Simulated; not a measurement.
Results of a calculation; reference values are marked as such.
Species: N I. Configuration: [He] 2s1 2p4 (not the ground configuration). Level of theory: scalar-relativistic Kohn-Sham, PBE, spin-unpolarised, spherical densities, point nucleus (a radial shooting solver on a logarithmic mesh with Libxc functionals).

Local quantities along the radius. ELF = 1/(1 + alpha^2) is the electron localisation function; alpha = (tau - tau_W)/tau_unif compares the Pauli kinetic energy density with that of the uniform gas; -r V(r) is the screened charge that the Kohn-Sham potential presents (atomic units); r v_xc is r times the local exchange-correlation potential (hartree bohr); s = |grad rho|/(2 (3 pi^2)^(1/3) rho^(4/3)) is the reduced gradient. tau is taken from the large components.

r (bohr)	ELF	alpha	-r V(r)	r v_xc	s
0.009843	1.000	0.003025	6.908	-0.08669	0.4114
0.01212	1.000	0.003152	6.879	-0.09887	0.4142
0.01504	1.000	0.003327	6.842	-0.1141	0.4185
0.01852	1.000	0.003550	6.798	-0.1318	0.4241
0.02298	1.000	0.003862	6.740	-0.1536	0.4318
0.0283	1.000	0.004272	6.672	-0.1783	0.4415
0.03512	1.000	0.004867	6.585	-0.2082	0.4544
0.04324	1.000	0.005687	6.481	-0.2412	0.4704
0.05367	1.000	0.006952	6.351	-0.2797	0.4917
0.06607	1.000	0.008839	6.199	-0.3203	0.5184
0.08201	1.000	0.01204	6.011	-0.3646	0.5544
0.101	1.000	0.01742	5.800	-0.4075	0.6001
0.1253	0.999	0.02797	5.549	-0.4488	0.6633
0.1543	0.998	0.04902	5.276	-0.4812	0.7448
0.1915	0.990	0.09969	4.961	-0.5021	0.8579
0.2358	0.952	0.2254	4.630	-0.5059	0.9977
0.2926	0.742	0.5897	4.258	-0.4950	1.155
0.3602	0.314	1.476	3.880	-0.4805	1.222
0.4471	0.118	2.740	3.448	-0.4531	1.000
0.5505	0.134	2.546	3.022	-0.4517	0.5874
0.6832	0.330	1.424	2.667	-0.5710	0.3887
0.8412	0.581	0.8499	2.289	-0.6641	0.4270
1.044	0.708	0.6430	1.883	-0.7273	0.5513
1.285	0.736	0.5996	1.513	-0.7514	0.7072
1.595	0.702	0.6510	1.177	-0.7352	0.9175
1.964	0.608	0.8035	0.9106	-0.6795	1.203
2.438	0.436	1.137	0.6905	-0.5890	1.650
3.001	0.239	1.786	0.5378	-0.4991	2.344
3.725	0.088	3.226	0.4401	-0.4287	3.614
4.586	0.023	6.564	0.3579	-0.3551	6.022
5.692	0.004	16.77	0.2471	-0.2466	11.56

On this mesh the ELF has minima near r = 0.50 bohr, which separate the shells, and maxima near 1.3 (0.74).

Timing: the run behind this took 0.06 s (wall time) on one thread of Arm Neoverse N1. The host was shared with other jobs.
